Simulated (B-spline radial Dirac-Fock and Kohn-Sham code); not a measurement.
# Magnetic form factor of the 5f shell of Fm¹⁷⁺

System: the Fm¹⁷⁺ ion in the configuration [Xe] 4f14 5d10 5f3 6s2.

Input of the calculation (task.json; shells as n, l, electrons):

```json
{"items": [{
  "Z": 100,
  "q": 17,
  "cfg": [[1, 0, 2], [2, 0, 2], [2, 1, 6], [3, 0, 2], [3, 1, 6], [3, 2, 10], [4, 0, 2], [4, 1, 6], [4, 2, 10], [4, 3, 14], [5, 0, 2], [5, 1, 6], [5, 2, 10], [5, 3, 3], [6, 0, 2]],
  "A": 257,
  "rrms": 5.8852,
  "do": ["scatter"],
  "s": [0.0, 0.05, 0.1, 0.15, 0.2, 0.25, 0.3, 0.35, 0.4, 0.45, 0.5, 0.6, 0.7, 0.8, 0.9, 1.0, 1.1, 1.2, 1.4, 1.6, 1.8, 2.0, 2.5, 3.0, 3.5, 4.0, 5.0, 6.0],
  "pz": [0, 0.1, 0.2, 0.3, 0.4, 0.5, 0.6, 0.8, 1.0, 1.2, 1.4, 1.6, 1.8, 2.0, 2.5, 3.0, 4.0, 5.0, 7.0, 10.0, 15.0, 20.0, 30.0, 40.0, 60.0, 100.0],
  "hv_scatter": [2000, 8047.8, 10000, 20000, 30000, 50000, 200000, 1000000]
}]}
```

Launch: `python xray_run.py task.json out`

Calculated with a B-spline atomic structure program, using Dirac-Fock orbitals of the configuration average with a finite nucleus. ⟨j_K⟩ is the integral of the 5f radial density with the spherical Bessel function j_K(4πsr), s = sin θ/λ.

Hund's rules give S = 3/2, L = 6, J = 9/2 for 5f3, so g = 0.727, and the dipole approximation is F = ⟨j0⟩ + C₂⟨j2⟩ with C₂ = (2 − g)/g = 1.750.

```
s (Å⁻¹)     ⟨j0⟩     ⟨j2⟩    ⟨j4⟩    ⟨j6⟩  F (dipole)
      0   1.0000   0.0000  0.0000  0.0000      1.0000
   0.05   0.9859   0.0056  0.0000  0.0000      0.9957
    0.1   0.9447   0.0219  0.0002  0.0000      0.9830
   0.15   0.8793   0.0471  0.0009  0.0000      0.9617
    0.2   0.7946   0.0786  0.0026  0.0001      0.9321
   0.25   0.6963   0.1132  0.0059  0.0002      0.8944
    0.3   0.5906   0.1478  0.0112  0.0005      0.8492
   0.35   0.4836   0.1792  0.0188  0.0011      0.7972
    0.4   0.3806   0.2051  0.0287  0.0023      0.7395
   0.45   0.2861   0.2237  0.0405  0.0041      0.6775
    0.5   0.2030   0.2342  0.0536  0.0067      0.6129
    0.6   0.0773   0.2312  0.0813  0.0148      0.4819
    0.7   0.0049   0.2024  0.1054  0.0265      0.3591
    0.8  -0.0247   0.1591  0.1212  0.0405      0.2538
    0.9  -0.0261   0.1124  0.1266  0.0547      0.1706
      1  -0.0128   0.0703  0.1220  0.0670      0.1103
    1.1   0.0051   0.0372  0.1097  0.0758      0.0702
    1.2   0.0215   0.0143  0.0928  0.0803      0.0465
    1.4   0.0404  -0.0056  0.0558  0.0770      0.0305
    1.6   0.0415  -0.0042  0.0259  0.0625      0.0340
```

Radial moments of the shell: ⟨r²⟩ = 0.7703, ⟨r⁴⟩ = 0.8892, ⟨r⁶⟩ = 1.418 in powers of bohr.
